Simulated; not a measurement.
Reactions of CH₆B₂FGa (`C[B]([GaH2])BF`).

Computed with an electronic-structure code on PBE0-D4/def2-TZVP structures; ΔE is electronic, products minus reactants. CCSD(T)/CBS is the MP2 limit (def2-TZVPP, def2-QZVPP) plus CCSD(T) − MP2 in def2-TZVPP, frozen cores. This one scheme is used for every species. Double bonds are as drawn, so ΔE can hold a change between cis and trans. DFT in def2-TZVPP. For Ga, Ge, Se outer-core shells are correlated without core-valence functions, which leaves a few kJ/mol of doubt a bond. Scalar relativity is left out up to krypton. One conformer a species, not always the lowest. Close contacts that the SMILES don't draw, and that count in the energies: O···Ga 2.33 Å in `C[B]([GaH2])CO`; Ga···O 2.36 Å in `O/C=[C](/Cl)[GaH2]`; Ga···F 2.25 Å in `[F][GeH2][CH2][GaH2]`.

```
                                                                     reaction  PBE-D4 (kJ/mol)  MP2/CBS(def2) (kJ/mol)
     `C[B]([GaH2])BF` + `[SiH3]N[SiH3]` → `FBN([SiH3])[SiH3]` + `C[BH][GaH2]`             -125                    -143
                           `C[B]([GaH2])BF` + CH₃OH → `C[B]([GaH2])CO` + `BF`              -25                     -43
                          `C[B]([GaH2])BF` + H₂Se → `FB[SeH]` + `C[BH][GaH2]`              -78                     -93
                `C[B]([GaH2])BF` + `O/C=C\Cl` → `CBBF` + `O/C=[C](/Cl)[GaH2]`               28                       4
                           `C[B]([GaH2])BF` + `C=C` → `C=[CH][GaH2]` + `CBBF`               12                      -7
                              `C[B]([GaH2])BF` + CH₄ → `C[B](C)[GaH2]` + `BF`                2                     -16
                                    `C[B]([GaH2])BF` + H₂ → `CBBF` + `[GaH3]`               -4                     -13
        `C[B]([GaH2])BF` + `[CH3][GeH2][F]` → `[F][GeH2][CH2][GaH2]` + `CBBF`              -11                     -32
                       `C[B]([GaH2])BF` + `N=C=O` → `O=C=NBF` + `C[BH][GaH2]`             -116                    -134
`C[B]([GaH2])BF` + `C=C([SiH3])[SeH]` → `C=C([SeH])BF` + `C[B]([SiH3])[GaH2]`              -35                     -30
```

Give the CCSD(T)/CBS values in the same order. (An estimate is asked.)

Computed: -139, -38, -86, 8, -2, -11, -15, -27, -128, -32 kJ/mol.

Largest T1 diagnostic: 0.018, for `N=C=O`.

Wall-clock times of runs on species here (2 to 13 atoms): PBE-D4/def2-TZVPP single point (25 runs), 0.1 to 4.2 s each on 2 to 4 threads, plus one NVIDIA H100 GPU for one of the runs; CCSD(T)/def2-QZVPP single point (11 runs), 0.15 to 87 s each on 2 threads, plus one NVIDIA H100 GPU for 4 of the runs; PBE0-D4/def2-TZVP relaxation (25 runs), 0.15 s to 1.9 min each on 2 to 4 threads, plus one NVIDIA H100 GPU for one of the runs; PBE0-D4/def2-TZVP vibrational analysis (24 runs), 0.15 s to 4.2 min each on 2 to 4 threads, plus one NVIDIA H100 GPU for one of the runs. They ran on various AMD EPYC and Arm Neoverse processors (where recorded). Some hosts and some GPUs were shared with other jobs. The program was a development build.
